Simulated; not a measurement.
The gradient vanishes at this geometry of [GeH3O3]+.

```xyz
7

O     -1.1413    -1.0514    -0.7698
Ge     0.0813    -0.1534    -0.0142
O      0.0741     1.4757     0.4753
O      1.4757    -1.0675     0.2619
H     -1.9851    -0.6104    -0.9708
H     -0.7224     2.0140     0.3226
H      2.2176    -0.6070     0.6950
```
Charge +1, spin multiplicity 1.

**Question.** A frequency calculation with frozen-core MP2/def2-TZVP, restricted follows. What does it show?

**Answer.** Minimum. Modes (cm⁻¹): 214, 224, 231, 292, 373, 420, 765, 824, 847, 905, 944, 952 (the lowest ones).
